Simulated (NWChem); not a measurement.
Molecule: AlH$_{3}$O$_{2}$Cl$_{2}$; SMILES of its parts O.[Al]([Cl])([Cl])[OH]

```xyz
8

Al    -0.1956     0.0466     0.1849
Cl     0.7891     1.8923    -0.0755
Cl     1.0323    -1.6872     0.0946
O     -1.6298    -0.0163     1.1312
H     -1.7503     0.3394     2.0118
O     -1.2984    -0.3358    -1.3825
H     -2.1721    -0.4200    -0.9586
H     -1.0735    -1.1943    -1.7718
```
Atoms are numbered in this order, from 1.

Computed with NWChem. Pople sets run with spherical d functions. All runs use the structure optimised with PBE0/def2-SVP.

### Question
Among these, which level gives the highest value of “dipole (D)”?
(A) Hartree-Fock/6-31+G*
(B) Hartree-Fock/6-311G**
(C) Hartree-Fock/6-31G*
(D) Hartree-Fock/STO-3G

### Answer
D, Hartree-Fock/STO-3G. Values: Hartree-Fock/6-31+G* 4.43; Hartree-Fock/6-31G* 4.60; Hartree-Fock/6-311G** 4.63; Hartree-Fock/STO-3G 5.65
